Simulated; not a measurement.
A set of 12 reactions (redistribution), with CCSD(T)/CBS values in kJ/mol:

| reaction | ΔE |
| --- | --- |
| `C[Se][SiH](F)Cl` + `[Cl][InH][Cl]` → `C[Se][InH][Cl]` + `F[SiH](Cl)Cl` | -35.7 |
| `O[SiH](O)[O][AlH2]` + `O[SiH](F)[SiH2]F` → `F[SiH2][AlH2]` + `O[SiH](O)O[SiH](O)F` | 8.8 |
| `C[SiH](F)P` + `[OH][Al]([F])[Cl]` → `C[SiH](O)P` + `[F][Al]([F])[Cl]` | 1.7 |
| `F[SiH2]S[SiH2]Cl` + `C[SiH2]C[SiH2]Cl` → `C[SiH2]C[SiH2]F` + `Cl[SiH2]S[SiH2]Cl` | 2.5 |
| `ClB[SeH]` + `NCBF` → `NCBCl` + `FB[SeH]` | 3.2 |
| `[GeH3][SiH2][GeH2][GeH3]` + `O[SiH2][SiH2][GeH3]` → `[GeH3][SiH2][GeH2][SiH2][GeH2][GeH3]` + `O[SiH3]` | -34.6 |
| `COBCCl` + `BC(=C)Cl` → `C=C(Cl)BOC` + `BCCl` | 4.2 |
| `O[SiH2][AlH][SiH3]` + `[SiH3]C(Cl)[TeH]` → `[SiH3]C([SiH3])[TeH]` + `O[SiH2][AlH][Cl]` | -254.1 |
| `C[CH2][Ge][O]C` + `CO[SiH]` → `C[O][Ge][O]C` + `CC[SiH]` | 38.1 |
| `F[SiH2]S[SiH2]Cl` + `CB(N)[SiH2]O` → `CB(N)[SiH2]Cl` + `O[SiH2]S[SiH2]F` | -21.5 |
| `[SH][Ge][SH]` + `[F][Al]1[CH2][SiH2]1` → `[F][Ge][SH]` + `[SH][Al]1[CH2][SiH2]1` | 51.1 |
| `B/C=C(/N)F` + `[OH][Al]([F])[O][SiH3]` → `B[O][Al]([OH])[F]` + `N/C(F)=C/[SiH3]` | 17.2 |

Gas-phase electronic energies from the program, PBE0-D4/def2-TZVP geometries. CCSD(T)/CBS is the MP2 limit (def2-TZVPP, def2-QZVPP) plus CCSD(T) − MP2 in def2-TZVPP, frozen cores. This one scheme is used for every species. Double bonds are as drawn, so ΔE can hold a change between cis and trans. Functionals use def2-TZVPP. B3LYP here is the variant with VWN-RPA as its local correlation; programs differ in this. Elements past krypton have def2 core potentials. For Ge, In, Se, Te outer-core shells are correlated without core-valence functions, which leaves a few kJ/mol of doubt a bond. Scalar relativity is left out up to krypton. One conformer a species, not always the lowest.

Q: Give the mean, mean absolute and largest difference (level minus CCSD(T)/CBS, kJ/mol) for: PBE-D4, r2SCAN-D4, PBE0-D4, B3LYP-D4, ωB97X-V, ωB97M-V, PBE0, HF/def2-TZVPP, MP2/def2-TZVPP, SCS-MP2/def2-TZVPP, MP2/def2-QZVPP, HF/CBS(def2), MP2/CBS(def2), CCSD/CBS(def2). (An estimate is asked.)

A: the program gave:
```
             level  mean  mean absolute  largest
            PBE-D4   2.2            5.0     27.2
         r2SCAN-D4   0.6            3.4      7.1
           PBE0-D4   0.8            3.4     14.0
          B3LYP-D4   1.0            2.7      8.5
           ωB97X-V   0.1            3.4    -11.1
           ωB97M-V  -0.8            2.2     -8.0
              PBE0   2.2            4.6     17.2
     HF/def2-TZVPP   0.9            5.9     17.2
    MP2/def2-TZVPP  -1.2            2.6    -12.1
SCS-MP2/def2-TZVPP  -0.2            1.6     -6.0
    MP2/def2-QZVPP  -1.1            3.1    -14.0
      HF/CBS(def2)   1.0            6.2     19.0
     MP2/CBS(def2)  -1.1            3.5    -15.1
    CCSD/CBS(def2)   0.1            0.8      2.7
```

The largest T1 diagnostic in the set is 0.015, for `CO[SiH]` (customary mark 0.02).

CCSD(T)/CBS is a level of theory with its own doubt, and the functionals carry their triple-zeta basis error, so these figures describe this set and don't rank the functionals.

Wall-clock times of runs on species here (4 to 20 atoms): PBE-D4/def2-TZVPP single point (47 runs), 0.8 to 9.5 s each on 2 to 6 threads, plus one NVIDIA H100 GPU for 5 of the runs; B3LYP-D4/def2-TZVPP single point (47 runs), 1.2 to 13 s each on 2 to 6 threads, plus one NVIDIA H100 GPU for 5 of the runs; B97M-V/def2-TZVPP single point (30 runs), 2.5 to 19 s each on 2 to 6 threads, plus one NVIDIA H100 GPU for 3 of the runs; MP2/def2-QZVPP single point (43 runs), 3.1 to 44 s each on 2 to 6 threads, plus one NVIDIA H100 GPU for 7 of the runs; PBE0-D4/def2-TZVP relaxation (47 runs), 5.5 s to 1.8 min each on 2 to 6 threads, plus one NVIDIA H100 GPU for 7 of the runs; PBE0-D4/def2-TZVP vibrational analysis (29 runs), 12 s to 5.2 min each on 2 to 4 threads, plus one NVIDIA H100 GPU for 2 of the runs. They ran on various AMD EPYC, Arm Neoverse and Intel Xeon processors (where recorded). Some hosts and some GPUs were shared, so the times are rough. The program was a development build.
